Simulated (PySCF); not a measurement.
# A single-point calculation

Bi(CH3)2Br3 (singlet). PySCF 2.14.0, RKS CAM-B3LYP, Bi def2-SVP with ECP60, C def2-SVP, H def2-SVP, Br def2-SVP; non-relativistic Hamiltonian with scalar-relativistic core potentials where named; density fitting; no spin-orbit coupling. Purpose: singlet excitations, Tamm-Dancoff CAM-B3LYP.

```python
mol = gto.M(atom='''
Bi    -0.00000     0.00000     0.00000
C      0.00000    -0.00000     2.24572
H     -1.06076    -0.00001     2.52032
H      0.53039    -0.91865     2.52032
H      0.53038     0.91865     2.52032
C     -0.00000     0.00000    -2.24572
H     -1.06076    -0.00001    -2.52032
H      0.53038     0.91865    -2.52032
H      0.53039    -0.91865    -2.52032
Br     2.68137     0.00002    -0.00000
Br    -1.34070     2.32212     0.00000
Br    -1.34067    -2.32214    -0.00000''',
    basis={'Bi': 'def2-SVP', 'C': 'def2-SVP', 'H': 'def2-SVP', 'Br': 'def2-SVP'},
    ecp={'Bi': 'def2-SVP'},
    charge=0, spin=0)
mf = dft.RKS(mol, xc='CAMB3LYP')
mf.grids.atom_grid = (50, 194)
mf = mf.density_fit()  # fitting sets: Bi def2-universal-JKFIT, C def2-universal-JKFIT, H def2-universal-JKFIT, Br def2-universal-JKFIT
mf.conv_tol = 1e-08; mf.max_cycle = 55
mf.kernel(dm0)  # dm0: converged density of the relaxed state
td = mf.TDA(); td.nstates = 8; td.kernel()
```

Run from Python with OMP_NUM_THREADS=4; the lines above give its settings. Where DIIS fails, smearing, a level shift and second-order steps follow.
It took 2.1 min on 4 threads of Intel(R) Xeon(R) 6975P-C (Granite Rapids), on a shared host, from an already converged density.

**Question.** Where do the frontier levels lie, over both spins?

**Answer.** HOMO -8.83 eV, LUMO -2.68 eV. 

**Question.** What does the SCF print?

**Answer.** 
```
init E= -8016.24856134773
cycle= 1 E= -8016.25044285378  delta_E= -0.00188  |g|= 0.0409  |ddm|= 0.179
cycle= 2 E= -8016.25053089616  delta_E= -8.8e-05  |g|= 0.0275  |ddm|= 0.081
cycle= 3 E= -8016.25070841051  delta_E= -0.000178  |g|= 0.0079  |ddm|= 0.0468
cycle= 4 E= -8016.25072389467  delta_E= -1.55e-05  |g|= 0.00107  |ddm|= 0.0106
cycle= 5 E= -8016.25072420513  delta_E= -3.1e-07  |g|= 0.000573  |ddm|= 0.00261
cycle= 6 E= -8016.25072430459  delta_E= -9.95e-08  |g|= 0.000116  |ddm|= 0.00107
cycle= 7 E= -8016.25072430861  delta_E= -4.02e-09  |g|= 2.45e-05  |ddm|= 0.000148
Extra cycle  E= -8016.25072430905  delta_E= -4.44e-10  |g|= 1.67e-05  |ddm|= 9.34e-05
converged SCF energy = -8016.25072430905
```

**Question.** What are the Mulliken charges and spins?

**Answer.** 
```json
{"atom": "Bi1", "charge (e)": "0.798", "spin (e)": "0.000"}
{"atom": "C2", "charge (e)": "-0.173", "spin (e)": "0.000"}
{"atom": "H3", "charge (e)": "0.106", "spin (e)": "0.000"}
{"atom": "H4", "charge (e)": "0.106", "spin (e)": "0.000"}
{"atom": "H5", "charge (e)": "0.106", "spin (e)": "0.000"}
{"atom": "C6", "charge (e)": "-0.173", "spin (e)": "0.000"}
{"atom": "H7", "charge (e)": "0.106", "spin (e)": "0.000"}
{"atom": "H8", "charge (e)": "0.106", "spin (e)": "0.000"}
{"atom": "H9", "charge (e)": "0.106", "spin (e)": "0.000"}
{"atom": "Br10", "charge (e)": "-0.364", "spin (e)": "0.000"}
{"atom": "Br11", "charge (e)": "-0.364", "spin (e)": "0.000"}
{"atom": "Br12", "charge (e)": "-0.364", "spin (e)": "0.000"}
```

**Question.** Which singlet excitations follow (Tamm-Dancoff, 8 states)?

**Answer.** 
```csv
state,eV,oscillator strength
1,3.76,0.0000
2,3.84,0.0391
3,3.85,0.0000
4,3.85,0.0000
5,3.96,0.0090
6,3.96,0.0091
7,4.12,0.0000
8,5.51,0.0547
```

The geometry was relaxed with PBE0 (Bi def2-SVP with ECP60, C def2-SVP, H def2-SVP, Br def2-SVP).
